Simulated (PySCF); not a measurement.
# Computed properties of C4H4Cl2, SMILES C(/Cl)=C/C(=C)Cl

C4H4Cl2, SMILES C=C(Cl)/C=C\Cl. Coordinates come from a ωB97X-D3(BJ)/def2-SVP optimisation. The structure was generated by enumeration; whether it is a known compound was not checked. One conformer was computed; it need not be the lowest. All values are computed for the isolated molecule unless a solvent is named; none is compared with measurement here.

**Structure.** All 24 harmonic modes at ωB97X-D3(BJ)/def2-SVP (PySCF) are real, so it is a minimum. With heavy atoms numbered as in [CH2:1]=[C:2]([Cl:3])/[CH:4]=[CH:5]\[Cl:6], the shortest bond between them is C4–C5 at 1.339 Å and the longest C2–Cl3 at 1.736 Å.

**Vibrations.** The strongest infrared lines (harmonic, unscaled, degenerate partners summed) lie at 1770 cm⁻¹ (57 km/mol, C 95 %), 933 cm⁻¹ (44 km/mol, H 71 %, C 29 %), 1212 cm⁻¹ (37 km/mol, H 54 %, C 45 %). The softest mode is at 30 cm⁻¹ and the zero-point energy is 42.8 kcal/mol.

**Electronic structure.** M06-2X/def2-TZVP (PySCF) places the frontier levels at -8.03 and -0.64 eV, a gap of 7.39 eV, and gives a dipole moment of 2.45 D and a mean polarisability of 75.3 bohr³. PBE/def2-TZVP (PySCF) at the same geometry gives -5.87 and -2.34 eV, so its gap is 3.86 eV narrower. An orbital gap is neither the optical nor the fundamental gap.

**Excitations.** TDDFT-CAM-B3LYP/def2-SVPD (PySCF) has S1 at 5.35 eV (232 nm, f = 0.560, bright); the most intense of the 10 singlets computed lies at 5.35 eV (f = 0.56). T1 (TDA) is at 2.99 eV. TDDFT-PBE/def2-SVPD (PySCF) puts S1 at 4.62 eV. No vertical singlet excitation falls in the visible range (under 3.1 eV).

**NMR.** GIAO shifts at PBE0/pcSseg-1 (PySCF) (non-relativistic, atoms alike by connectivity averaged): ¹³C from 129.4 to 151.4 ppm against TMS; ¹H from 5.9 to 6.4 ppm against TMS. Without spin–orbit terms, shifts of atoms bonded to Cl or Br come out too high.
